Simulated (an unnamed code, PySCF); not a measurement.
Energy difference 2 R1 → P1, each structure at its B3LYP-D3(BJ)/def2-TZVP stationary point, reached from a drawn start (curvature not checked).
P1, H6N2 (SMILES N.N) (charge 0, multiplicity 1, Z-matrix in Å and degrees):
```
N
H 1 1.0135
H 1 1.0136 2 107.53
H 1 1.0140 2 107.60 3 -115.55
H 1 2.2377 2 122.61 3 142.80
N 5 1.0190 1 161.33 2 116.06
H 6 1.0139 5 107.57 1 -121.95
H 6 1.0139 7 106.89 5 115.31
```
R1, NH3 (SMILES N) (charge 0, multiplicity 1, Z-matrix in Å and degrees):
```
N
H 1 1.0136
H 1 1.0136 2 107.33
H 1 1.0136 2 107.33 3 -115.10
```

P less R. No zero-point or thermal terms. One arrangement of each flexible species, with no search for the lowest. No counterpoise correction.

Frozen-core correlation throughout.

Run with the unnamed code; PySCF for the D3/D4 terms. All values are computed, each at the level named.

Total energies in hartree:

```tsv
structure	PBE/def2-TZVPPD	B3LYP-D3(BJ)/def2-TZVPPD	CCSD(T)/aug-cc-pVQZ
P1	-113.030354	-113.188281	-112.996421
R1	-56.512626	-56.591510	-56.495694
```

Q: Work out the reaction energy at each level in kcal/mol (1 hartree = 627.50947 kcal/mol), and say how far PBE/def2-TZVPPD lies from CCSD(T)/aug-cc-pVQZ.

A: 
- PBE/def2-TZVPPD: (-113.030354) − 2 × (-56.512626) = -0.005102 hartree = -3.20 kcal/mol
- B3LYP-D3(BJ)/def2-TZVPPD: (-113.188281) − 2 × (-56.591510) = -0.005261 hartree = -3.30 kcal/mol
- CCSD(T)/aug-cc-pVQZ: (-112.996421) − 2 × (-56.495694) = -0.005033 hartree = -3.16 kcal/mol
PBE/def2-TZVPPD less CCSD(T)/aug-cc-pVQZ: -0.04 kcal/mol. CCSD(T)/aug-cc-pVQZ is the level counted from, the highest shown, and no exact or measured value.
